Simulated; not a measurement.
At69+, configuration [Ne] 3s2 3p4.

Calculated with a radial shooting solver on a logarithmic mesh with Libxc functionals: Dirac Kohn-Sham, PBE, spin-unpolarised, spherical densities, point nucleus; open shells are shared between the two j in proportion to 2j + 1.

Energy parts (eV):
| part | energy |
|---|---|
| total | -467079.41 |
| kinetic | 574177.62 |
| electron-nucleus | -1078061.63 |
| Hartree | 42307.86 |
| exchange-correlation | -5503.27 |

Orbitals (lengths in bohr, moments of r in powers of bohr; r(90%) holds 90 % of the orbital's charge):
orbital,occ.,eigenvalue (eV),<r^2>,<r^4>,<r>,r(90%),small-component weight
1s1/2,2,-101727.8,0.0003246,2.943e-07,0.01527,0.0281,1.06e-01
2s1/2,2,-23090.70,0.004749,0.00003955,0.06293,0.0988,2.51e-02
2p1/2,2,-22490.05,0.003317,0.00002300,0.05142,0.0861,2.51e-02
2p3/2,4,-19835.92,0.004436,0.00003813,0.06044,0.0979,2.20e-02
3s1/2,2,-9201.279,0.02730,0.001102,0.1543,0.226,9.78e-03
3p1/2,1.33333,-8978.016,0.02427,0.0009107,0.1442,0.216,9.69e-03
3p3/2,2.66667,-8270.573,0.02886,0.001265,0.1578,0.234,8.85e-03

The highest occupied level is 3p3/2 at -8270.6 eV. Summed over all electrons, <r^2> = 0.1985 bohr^2, which gives a Langevin (diamagnetic) susceptibility term of -0.157 x 10^-6 cm^3/mol.

Run time: the run behind this needed 0.08 s of wall time on one thread (processor not recorded).
